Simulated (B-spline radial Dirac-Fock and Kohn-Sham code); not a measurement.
# Energy-loss ionisation edge N4 (4d3/2) of Mc

System: atomic moscovium in the configuration [Rn] 5f14 6d10 7s2 7p3 (predicted ground configuration). Calculated with a radial finite-basis atomic code, using the first Born approximation with generalised oscillator strengths from a Dirac-Hartree-Slater potential (longitudinal and transverse terms; continuum final states only, so no white lines or fine structure). The edge is taken at 1834.8 eV (orbital energy of the model).

Partial cross sections σ(β, Δ) in barn, integrated over a window Δ above the edge and up to the collection semi-angle β, for parallel illumination:

```
E₀ (kV)  β (mrad)  Δ = 25 eV  Δ = 50 eV  Δ = 100 eV  Δ = 200 eV  Δ = 300 eV
     60         5       1.42       3.36        7.49        14.2        19.7
     60        20       14.4       34.6        81.0         156         219
     60        50       34.9       85.5         230         452         636
     80        10       6.35       15.1        33.7        64.5        89.9
    100        10       7.43       17.7        39.3        75.3         105
    100        50       31.8       78.5         217         431         609
    120         5       2.83       6.68        14.5        27.6        38.4
    120        10       8.33       19.8        44.0        84.5         118
    120        50       30.5       75.3         211         420         594
    200        20          ?          ?           ?           ?           ?
    200        50       26.9       66.7         194         387         550
    200       100       30.0       75.0         233         471         672
    300         5       6.42       15.2        32.9        63.4        89.3
    300        10       12.5       29.8        67.4         131         186
```

Q: Give the row for 200 kV and 20 mrad.

A: 18.4 b for 25 eV, 44.4 b for 50 eV, 107 b for 100 eV, 210 b for 200 eV, 298 b for 300 eV.
